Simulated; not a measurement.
Born–Oppenheimer molecular dynamics of FH4InO2 (8 atoms, charge 0, multiplicity 1). It starts at the highest image of a converged band, a first-order saddle point between two minima.

These are results of RKS LDA/def2-SVP, not measurements.

```json
{
 "ensemble": "NVE (velocity Verlet)",
 "time step": "0.5 fs",
 "steps asked": "200",
 "starting velocities drawn for": "100 K",
 "seed": "6646"
}
```

Frames 5 fs apart, positions in Å, forces in eV/Å.

Velocities at 15.0 fs (Å/ps):

```
In -0.02 0.15 0.38
H 0.28 0.07 13.89
O -1.11 -0.92 -1.07
O -0.90 -0.53 -2.46
H 1.83 4.51 -0.46
F 1.51 0.19 -0.47
H -2.69 2.05 8.19
H 6.52 -4.67 0.59
```

```xyz
8
Properties=species:S:1:pos:R:3:forces:R:3 time_fs=15.0 energy_less_start_eV=0.047 T=40
In -0.341 -0.094 -0.236 -0.37 -0.78 0.19
H 1.429 -0.763 0.434 -0.11 0.30 0.07
O -0.334 0.482 -2.090 -0.30 0.05 -0.57
O -1.808 -1.075 0.654 0.15 -0.05 0.83
H 1.302 0.201 0.877 0.24 -0.09 0.08
F 0.695 1.212 1.066 0.29 0.26 0.31
H 0.396 1.083 -2.313 0.21 0.12 0.06
H -1.602 -1.220 1.621 -0.11 0.19 -0.97
8
Properties=species:S:1:pos:R:3:forces:R:3 time_fs=20.0 energy_less_start_eV=0.029 T=63
In -0.341 -0.094 -0.234 -0.26 -0.61 0.17
H 1.420 -0.736 0.503 0.04 -0.03 -0.13
O -0.341 0.478 -2.099 0.18 0.34 -0.42
O -1.812 -1.078 0.645 -0.22 0.28 -1.09
H 1.335 0.210 0.887 0.04 -0.08 0.12
F 0.704 1.215 1.065 0.14 0.47 0.24
H 0.400 1.101 -2.267 -0.18 -0.17 0.05
H -1.576 -1.230 1.559 0.25 -0.19 1.07
8
Properties=species:S:1:pos:R:3:forces:R:3 time_fs=25.0 energy_less_start_eV=0.037 T=53
In -0.342 -0.095 -0.232 0.00 -0.25 0.06
H 1.419 -0.714 0.544 0.17 -0.27 -0.17
O -0.347 0.477 -2.115 -0.04 -0.02 0.06
O -1.817 -1.078 0.631 0.28 -0.15 0.98
H 1.377 0.202 0.923 -0.25 0.01 -0.01
F 0.715 1.224 1.068 0.03 0.39 0.13
H 0.391 1.105 -2.217 0.15 0.15 -0.16
H -1.533 -1.254 1.574 -0.34 0.13 -0.87
8
Properties=species:S:1:pos:R:3:forces:R:3 time_fs=30.0 energy_less_start_eV=0.033 T=57
In -0.343 -0.097 -0.229 0.22 -0.09 -0.20
H 1.452 -0.742 0.548 -0.08 0.09 -0.05
O -0.352 0.478 -2.129 0.31 0.19 0.37
O -1.819 -1.079 0.623 -0.19 0.15 -0.54
H 1.366 0.194 0.954 -0.20 -0.02 -0.16
F 0.727 1.238 1.072 0.03 0.01 0.02
H 0.391 1.120 -2.200 -0.17 -0.11 -0.17
H -1.531 -1.274 1.522 0.08 -0.22 0.74
8
Properties=species:S:1:pos:R:3:forces:R:3 time_fs=35.0 energy_less_start_eV=0.033 T=57
In -0.344 -0.099 -0.227 0.28 0.03 -0.48
H 1.465 -0.755 0.538 -0.30 0.20 -0.03
O -0.354 0.481 -2.138 0.03 -0.10 0.58
O -1.823 -1.080 0.613 0.05 -0.16 0.59
H 1.313 0.184 0.951 0.14 0.09 -0.06
F 0.739 1.251 1.077 -0.07 -0.22 -0.05
H 0.373 1.128 -2.225 0.08 0.08 -0.13
H -1.542 -1.317 1.531 -0.21 0.09 -0.42
8
Properties=species:S:1:pos:R:3:forces:R:3 time_fs=40.0 energy_less_start_eV=0.019 T=75
In -0.344 -0.101 -0.226 0.19 0.08 -0.60
H 1.415 -0.728 0.520 -0.15 -0.10 -0.10
O -0.355 0.482 -2.139 0.05 -0.04 0.54
O -1.827 -1.081 0.608 -0.16 -0.04 0.09
H 1.287 0.198 0.935 0.20 0.35 0.11
F 0.749 1.262 1.080 -0.10 -0.20 -0.05
H 0.358 1.140 -2.278 -0.04 -0.07 0.04
H -1.582 -1.360 1.513 0.01 0.03 -0.02
8
Properties=species:S:1:pos:R:3:forces:R:3 time_fs=45.0 energy_less_start_eV=-0.022 T=129
In -0.343 -0.103 -0.226 0.10 -0.32 -0.66
H 1.330 -0.719 0.481 0.08 -0.15 -0.08
O -0.355 0.483 -2.131 -0.13 -0.03 0.36
O -1.834 -1.083 0.604 -0.34 0.16 -0.33
H 1.300 0.293 0.942 -0.13 0.45 0.12
F 0.759 1.271 1.084 0.23 -0.01 0.16
H 0.341 1.142 -2.325 0.01 -0.07 0.15
H -1.616 -1.395 1.496 0.18 -0.05 0.29
8
Properties=species:S:1:pos:R:3:forces:R:3 time_fs=50.0 energy_less_start_eV=-0.045 T=159
In -0.343 -0.105 -0.228 0.04 -1.06 -0.67
H 1.258 -0.745 0.419 0.10 -0.14 -0.12
O -0.358 0.484 -2.118 -0.40 0.00 0.09
O -1.845 -1.084 0.598 -0.25 -0.11 0.60
H 1.305 0.469 0.976 0.68 -0.88 0.01
F 0.772 1.281 1.090 -0.32 1.79 0.67
H 0.331 1.134 -2.339 0.16 0.06 0.12
H -1.620 -1.427 1.501 -0.02 0.33 -0.70
8
Properties=species:S:1:pos:R:3:forces:R:3 time_fs=55.0 energy_less_start_eV=-0.072 T=193
In -0.342 -0.110 -0.231 0.02 -1.02 -0.22
H 1.218 -0.800 0.337 0.36 0.04 0.14
O -0.365 0.485 -2.105 -0.16 0.38 -0.28
O -1.862 -1.083 0.594 -0.49 0.62 -0.98
H 1.411 0.513 1.016 -0.74 0.44 -0.05
F 0.782 1.309 1.103 0.78 0.02 0.35
H 0.343 1.127 -2.321 -0.10 -0.16 0.15
H -1.605 -1.422 1.452 0.33 -0.33 0.89
8
Properties=species:S:1:pos:R:3:forces:R:3 time_fs=60.0 energy_less_start_eV=-0.106 T=236
In -0.341 -0.117 -0.234 0.25 -1.26 0.10
H 1.248 -0.845 0.281 -0.02 0.27 0.11
O -0.377 0.490 -2.095 -0.43 0.26 -0.36
O -1.883 -1.077 0.585 0.28 -0.05 0.89
H 1.409 0.593 1.043 0.14 -0.42 -0.09
F 0.800 1.341 1.121 -0.05 0.73 0.33
H 0.354 1.104 -2.278 0.20 0.13 -0.06
H -1.555 -1.436 1.460 -0.37 0.35 -0.91
8
Properties=species:S:1:pos:R:3:forces:R:3 time_fs=65.0 energy_less_start_eV=-0.135 T=274
In -0.340 -0.126 -0.237 0.26 -1.10 0.27
H 1.281 -0.829 0.253 -0.15 0.34 0.15
O -0.393 0.501 -2.090 0.04 0.60 -0.42
O -1.902 -1.069 0.580 -0.13 0.75 -0.88
H 1.415 0.594 1.047 -0.43 0.34 -0.03
F 0.818 1.381 1.143 0.41 -0.30 0.06
H 0.383 1.086 -2.240 -0.20 -0.16 -0.07
H -1.543 -1.425 1.395 0.20 -0.48 0.92
8
Properties=species:S:1:pos:R:3:forces:R:3 time_fs=70.0 energy_less_start_eV=-0.195 T=351
In -0.338 -0.138 -0.240 0.04 -0.80 0.12
H 1.282 -0.736 0.260 0.00 0.13 0.16
O -0.410 0.520 -2.092 -0.26 0.27 -0.14
O -1.921 -1.053 0.572 0.60 -0.01 0.66
H 1.376 0.614 1.041 -0.04 0.06 -0.01
F 0.838 1.421 1.166 0.00 -0.01 0.03
H 0.394 1.053 -2.226 0.13 0.10 -0.19
H -1.543 -1.459 1.401 -0.48 0.26 -0.63
```

Of the whole run (100 fs, mean temperature of the second half 316 K): The conserved energy stayed within 0.088 meV per atom of its start (net change -0.025 meV per atom), so the integration is sound. The system heated up, since it started high on the potential surface and ran downhill. A run of 0.1 ps of so small a system gives no equilibrium averages. The orbitals stay closed-shell, which can raise the energy where a bond breaks towards radicals; this wasn't checked here.

Run time: 100 s on 2 threads of INTEL(R) XEON(R) PLATINUM 8581C CPU @ 2.10GHz (Emerald Rapids) (shared host), peak memory 0.14 GiB.
